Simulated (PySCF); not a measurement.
Choosing a molecule for a target property.

Each SMILES stands for a single optimised conformer of the isolated species, non-relativistic unless stated; the electronic structure was computed with PySCF and density fitting.

The conformers computed, where there is a choice (atom-mapped SMILES and torsion angles):
- `[CH:1]#[C:2][c:3]1[p:4][cH:5][c:6]([O:7][CH3:8])[s:9]1`: C5–C6–O7–C8 0°
- `[CH3:1][O:2][SiH2:3][Si@H:4]([F:5])[SiH3:6]`: C1–O2–Si3–Si4 54°, O2–Si3–Si4–F5 -83°
- `[CH:1]#[C:2][c:3]1[p:4][c:5]([O:6][CH3:7])[cH:8][s:9]1`: P4–C5–O6–C7 0°
- `[CH3:1][C@H:2]([SiH3:3])/[C:4]([C:5]#[N:6])=[CH:7]/[F:8]`: C1–C2–C4–C5 53°
- `[CH:1]#[C:2][C@@H:3]1[CH2:4][Si@H:5]([CH2:6][F:7])[NH:8]1`: C4–Si5–C6–F7 177°
- `[NH2:1][c:2]1[cH:3][cH:4][cH:5][n:6][cH:7]1`: H–N1–C2–C3 -163°, H–N1–C2–C3 -21°
- `[CH3:1][CH2:2][S:3]([CH3:4])(=[O:5])=[O:6]`: C1–C2–S3–C4 -65°
- `[O:1]=[S:2](=[O:3])([OH:4])[C:5]1=[CH:6][CH:7]=[CH:8][SiH2:9]1`: O1–S2–C5–C6 143°, H–O4–S2–O1 -125°

Question: Wanted: dipole moment above 4.9 D (CAM-B3LYP/def2-SVPD) and electronic spatial extent ⟨r²⟩ about the centre of nuclear charge below 1500 bohr² (CAM-B3LYP/def2-SVPD), at GFN2-xTB geometries. Which candidate meets both?
A. `p1c(C#C)scc1OC`
B. `CCS(C)(=O)=O`
C. `Nc1cccnc1`
D. `CO[SiH2][Si@H](F)[SiH3]`
E. `C[C@H]([SiH3])/C(C#N)=C/F`
F. `C#C[C@@H]1C[Si@H](CF)N1`
G. `p1cc(sc1C#C)OC`

Answer: B. Computed values:
| species | dipole moment | electronic spatial extent ⟨r²⟩ about the centre of nuclear charge |
| --- | --- | --- |
| CO[SiH2][Si@H](F)[SiH3] | 0.58 D | 1564 bohr² |
| p1c(C#C)scc1OC | 0.86 D | 1700 bohr² |
| C#C[C@@H]1C[Si@H](CF)N1 | 1.45 D | 1426 bohr² |
| p1cc(sc1C#C)OC | 2.69 D | 1746 bohr² |
| Nc1cccnc1 | 3.34 D | 652 bohr² |
| C[C@H]([SiH3])/C(C#N)=C/F | 4.72 D | 1287 bohr² |
| CCS(C)(=O)=O | 5.03 D | 676 bohr² |

Question: Wanted: static isotropic polarisability between 86 au and 94 au (CAM-B3LYP/def2-SVPD) and lowest singlet excitation above 5.7 eV (TDDFT CAM-B3LYP/def2-SVPD), at GFN2-xTB geometries. Which candidate meets both?
A. `C#Cc1pcc(OC)s1`
B. `[Si@H]([SiH3])(F)[SiH2]OC`
C. `C[C@H]([SiH3])/C(C#N)=C/F`
D. `FC1=CC=CC(F)=P1`
E. `CCS(C)(=O)=O`
F. `C1C=C([SiH2]C=1)S(=O)(O)=O`
G. `n1[nH]cc(F)c1`

Answer: C. Computed values:
| species | static isotropic polarisability | lowest singlet excitation |
| --- | --- | --- |
| n1[nH]cc(F)c1 | 46.2 au | 6.61 eV |
| CCS(C)(=O)=O | 63.7 au | 7.73 eV |
| FC1=CC=CC(F)=P1 | 80.7 au | 4.73 eV |
| C[C@H]([SiH3])/C(C#N)=C/F | 90.7 au | 5.91 eV |
| C1C=C([SiH2]C=1)S(=O)(O)=O | 97.7 au | 4.39 eV |
| [Si@H]([SiH3])(F)[SiH2]OC | 100.3 au | 5.42 eV |
| C#Cc1pcc(OC)s1 | 122.3 au | 3.95 eV |

Question: Wanted: HOMO–LUMO gap between 8.7 eV and 9 eV (CAM-B3LYP/def2-SVPD) and lowest triplet excitation (Tamm–Dancoff) above 3.3 eV (TDA CAM-B3LYP/def2-SVPD), at GFN2-xTB geometries. Which candidate meets both?
A. `C#Cc1pc(OC)cs1`
B. `CO[SiH2][Si@H](F)[SiH3]`
C. `C#Cc1pcc(OC)s1`
D. `C#C[C@@H]1C[Si@H](CF)N1`
E. `C[C@H]([SiH3])/C(C#N)=C/F`
F. `Nc1cccnc1`
G. `FC1=CC=CC(F)=P1`

Answer: B. Computed values:
```
                  species  HOMO–LUMO gap  lowest triplet excitation (Tamm–Dancoff)
           C#Cc1pcc(OC)s1        6.46 eV                                   2.29 eV
           C#Cc1pc(OC)cs1        6.58 eV                                   2.48 eV
          FC1=CC=CC(F)=P1        7.70 eV                                   3.10 eV
                Nc1cccnc1        7.93 eV                                   3.74 eV
C[C@H]([SiH3])/C(C#N)=C/F        8.58 eV                                   3.55 eV
  CO[SiH2][Si@H](F)[SiH3]        8.76 eV                                   4.79 eV
  C#C[C@@H]1C[Si@H](CF)N1        9.21 eV                                   5.33 eV
```

Question: Wanted: smallest rotational constant below 0.9 GHz (GFN2-xTB) and HOMO energy below -8.8 eV (CAM-B3LYP/def2-SVPD), at GFN2-xTB geometries. Which candidate meets both?
A. `c1cc(N)cnc1`
B. `CO[SiH2][Si@H](F)[SiH3]`
C. `C#C[C@@H]1C[Si@H](CF)N1`
D. `Fc1cccc(F)p1`
E. `CC1=CC=CC=P1`
F. `C#Cc1pcc(OC)s1`
G. `CS(=O)(CC)=O`

Answer: B. Computed values:
| species | smallest rotational constant | HOMO energy |
| --- | --- | --- |
| C#Cc1pcc(OC)s1 | 0.615 GHz | -7.36 eV |
| CO[SiH2][Si@H](F)[SiH3] | 0.746 GHz | -9.04 eV |
| C#C[C@@H]1C[Si@H](CF)N1 | 0.801 GHz | -8.43 eV |
| Fc1cccc(F)p1 | 1.021 GHz | -8.65 eV |
| CC1=CC=CC=P1 | 1.437 GHz | -8.06 eV |
| c1cc(N)cnc1 | 1.853 GHz | -7.47 eV |
| CS(=O)(CC)=O | 2.311 GHz | -9.69 eV |

Timing: 11 timed runs behind this (TDDFT CAM-B3LYP/def2-SVPD; inputs of 9 to 16 atoms) took 14 s to 3 min of wall time each (median 70 s), on one thread of various Arm Neoverse and Intel Xeon processors (where recorded). Some hosts were shared with other jobs, which can slow a run.
